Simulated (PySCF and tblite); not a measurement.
Six-membered rings with one substituent. Chair conformers are summed by the position of the substituent; ΔG = G(axial) − G(equatorial) at 298.15 K follows from the summed Boltzmann weights (PBE0-D3(BJ)/def2-TZVP // PBE0-D3(BJ)/def2-SVP, GFN2-xTB thermal terms, symmetry and mirror images counted; PySCF and tblite).

```csv
molecule,substituent atom,axial %,ΔG (kcal/mol)
[Cl:1][SiH:2]1[CH2:3][CH2:4][CH2:5][CH2:6][CH2:7]1,Cl1,63.3,-0.33
[CH:1]#[C:2][SiH:3]1[CH2:4][CH2:5][CH2:6][CH2:7][CH2:8]1,C2,64.1,-0.35
[N:1]#[C:2][SiH:3]1[CH2:4][CH2:5][CH2:6][CH2:7][CH2:8]1,C2,76.7,-0.71
[F:1][SiH:2]1[CH2:3][CH2:4][CH2:5][CH2:6][CH2:7]1,F1,54.6,-0.11
[CH3:1][SiH:2]1[CH2:3][CH2:4][CH2:5][CH2:6][CH2:7]1,C1,43.2,0.16
[Br:1][SiH:2]1[CH2:3][CH2:4][CH2:5][CH2:6][CH2:7]1,Br1,?,?
[O:1]=[CH:2][SiH:3]1[CH2:4][CH2:5][CH2:6][CH2:7][CH2:8]1,C2,55.8,-0.14
```

Task: What are the withheld values?

Result: 67.6 % axial, ΔG = -0.44 kcal/mol, so the axial form is preferred. Its conformers:
```tsv
conformer	shape	E(DFT) kcal/mol	G(298.15 K) kcal/mol	weight %
1	6-ring chair (Br1 axial)	0.00	0.00	67.6
2	6-ring chair (all substituents equatorial)	0.60	0.44	32.2
3	6-ring twist-boat (ring torsions -66, 40, 34, -68, 34, 26°)	4.02	3.45	0.2
```

Differences under about 0.3 kcal/mol lie within the error of the method.
